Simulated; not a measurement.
Reactions of C2H10GeSi, SMILES `C[SiH](C)[GeH3]`.

Calculated with an electronic-structure code (gas phase, PBE0-D4/def2-TZVP geometries, no zero-point term in ΔE). CCSD(T)/CBS adds triple-zeta CCSD(T) − MP2 to the extrapolated MP2 energy (def2 sets, frozen cores). This one scheme is used for every species. def2 core potentials past Kr. For Ga, Ge, Sn outer-core shells are correlated without core-valence functions, which leaves a few kJ/mol of doubt a bond. Scalar relativity is left out up to krypton. Each species was taken in one conformer, which may not be the lowest.

Q: Order these by ΔE at CCSD(T)/CBS, lowest first. (Estimate.)
A. `C[SiH](C)[GeH3]` + `C=C(O)C=N` → `C=C(C=N)OC` + `C[SiH2][GeH3]`
B. `C[SiH](C)[GeH3]` + `CC#CS` → `CC#C[S][GeH3]` + `C[SiH2]C`
C. `C[SiH](C)[GeH3]` → `[CH3][GeH3]` + `C[SiH]`
D. `C[SiH](C)[GeH3]` + `C=[N][SnH3]` → `C=[N][SnH2][CH3]` + `C[SiH2][GeH3]`
E. `C[SiH](C)[GeH3]` + `[NH2][GaH2]` → `C[SiH](C)[NH][GaH2]` + GeH₄
F. `C[SiH](C)[GeH3]` + `[SiH]Cl` → `C[Si]Cl` + `C[SiH2][GeH3]`

A: E (-11.4 kcal/mol), B (-7.8 kcal/mol), F (-2.9 kcal/mol), D (+1.6 kcal/mol), A (+28.8 kcal/mol), C (+62.9 kcal/mol).

Largest T1 diagnostic: 0.014, for `[NH2][GaH2]`.

Wall times of runs on species here: PBE0-D4/def2-TZVP vibrational analysis (13 runs), 11 s to 4.5 min each. They ran on 2 to 4 threads of various AMD EPYC and Arm Neoverse processors (where recorded), plus one NVIDIA H100 GPU for one of the runs. Some shared hosts and GPUs; development build.
